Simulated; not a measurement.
A set of 12 reactions (redistribution), with CCSD(T)/CBS values in kJ/mol:

```tsv
reaction	ΔE
`C[S][Zn][CH3]` + `[OH][Zr]([OH])([OH])[SH]` → `C[S][ZnH]` + `C[O][Zr]([OH])([OH])[SH]`	78.6
`C[S][Zn][CH3]` + `COB(S)OC` → `C[S][Zn][SH]` + `COB(C)OC`	-55.7
`C[S][Zn][CH3]` + `N=COC[SeH]` → `[CH3][Zn][O]C=N` + `CSC[SeH]`	-24.8
`C[S][Zn][CH3]` + `[OH][Nb]([OH])([OH])=[S]` → `C[S][Zn][OH]` + `[CH3][Nb]([OH])([OH])=[S]`	81.8
`C[S][Zn][CH3]` + `F[Si](F)(F)S[Si](F)(F)F` → `[CH3][Zn][S][Si](F)(F)F` + `CS[Si](F)(F)F`	-48.1
`C[S][Zn][CH3]` + `B[CH2][AlH2]` → `[CH3][Zn][CH2][AlH2]` + `BSC`	10.7
`C[S][Zn][CH3]` + `NBO` → `C[S][Zn][NH2]` + `CBO`	78.5
`C[S][Zn][CH3]` + `CC[Si]Br` → `C[S][Zn][Br]` + `CC[Si]C`	-20.1
`C[S][Zn][CH3]` + `O[SiH2]CBr` → `[CH3][Zn][Br]` + `CSC[SiH2]O`	-92.8
`C[S][Zn][CH3]` + `[SiH3]C[CH2][GeH3]` → `[CH3][Zn][CH2][CH2][GeH3]` + `CS[SiH3]`	51.9
`C[S][Zn][CH3]` + `Cl[CH2][AlH][Cl]` → `[CH3][Zn][CH2]Cl` + `C[S][AlH][Cl]`	1.6
`C[S][Zn][CH3]` + `[SiH3]C/C=C/Cl` → `C[S][Zn][Cl]` + `C/C=C\C[SiH3]`	-172.1
```

Isolated molecules relaxed with PBE0-D4/def2-TZVP; ΔE leaves out vibrations. CCSD(T)/CBS is the MP2 limit (def2-TZVPP, def2-QZVPP) plus CCSD(T) − MP2 in def2-TZVPP, frozen cores. This one scheme is used for every species. Double bonds are as drawn, so ΔE can hold a change between cis and trans. Functionals use def2-TZVPP. B3LYP here is the variant with VWN-RPA as its local correlation; programs differ in this. def2 core potentials past Kr. For Br, Ge, Nb, Se, Zr outer-core shells are correlated without core-valence functions, which leaves a few kJ/mol of doubt a bond. Scalar relativity is left out up to krypton. Each species was taken in one conformer, which may not be the lowest. Close contacts that the SMILES don't draw, and that count in the energies: Al···Cl 2.46 Å in `Cl[CH2][AlH][Cl]`.

Q: Give the mean, mean absolute and largest difference (level minus CCSD(T)/CBS, kJ/mol) for: PBE-D4, r2SCAN-D4, PBE0-D4, B3LYP-D4, ωB97X-V, B2PLYP, r2SCAN, HF/def2-TZVPP, SCS-MP2/def2-TZVPP, HF/def2-QZVPP, MP2/def2-QZVPP, HF/CBS(def2), MP2/CBS(def2), CCSD/CBS(def2). (Estimate.)

A: Computed: 
```
             level  mean  mean absolute  largest
            PBE-D4   4.4            8.2     20.4
         r2SCAN-D4   2.7            4.7     12.4
           PBE0-D4   2.4            4.4     11.8
          B3LYP-D4   2.4            4.7    -12.9
           ωB97X-V   1.0            3.3     11.3
            B2PLYP   2.4            4.4      9.7
            r2SCAN   3.0            4.8     12.7
     HF/def2-TZVPP  -4.1           14.7    -29.3
SCS-MP2/def2-TZVPP   1.2            4.4      8.3
     HF/def2-QZVPP  -5.1           14.8    -32.3
    MP2/def2-QZVPP   1.5            4.1      9.0
      HF/CBS(def2)  -5.2           14.9    -32.7
     MP2/CBS(def2)   1.5            3.4      9.9
    CCSD/CBS(def2)  -0.9            2.4     -5.9
```

The largest T1 diagnostic in the set is 0.023, for `[OH][Nb]([OH])([OH])=[S]` (customary mark 0.02).

CCSD(T)/CBS is a level of theory with its own doubt, and the functionals carry their triple-zeta basis error, so these figures describe this set and don't rank the functionals.

Wall times of runs on species here (6 to 15 atoms): PBE-D4/def2-TZVPP single point (37 runs), 1.1 to 8.5 s each on 2 to 4 threads, plus one NVIDIA H100 GPU for 6 of the runs; r2SCAN-D4/def2-TZVPP single point (37 runs), 2 to 15 s each on 2 to 4 threads, plus one NVIDIA H100 GPU for 6 of the runs; wB97X-V/def2-TZVPP single point (37 runs), 2.5 to 25 s each on 2 to 4 threads, plus one NVIDIA H100 GPU for 6 of the runs; CCSD(T)/def2-QZVPP single point, 6.5 s on one NVIDIA H100 GPU, with 2 threads; PBE0-D4/def2-TZVP relaxation (37 runs), 6.5 s to 3.4 min each on 2 to 4 threads, plus one NVIDIA H100 GPU for 8 of the runs; PBE0-D4/def2-TZVP vibrational analysis (28 runs), 39 s to 3.4 min each on 2 to 4 threads, plus one NVIDIA H100 GPU for 5 of the runs. They ran on various AMD EPYC, Arm Neoverse and Intel Xeon processors (where recorded). Some hosts and some GPUs were shared, and the program was a development build.
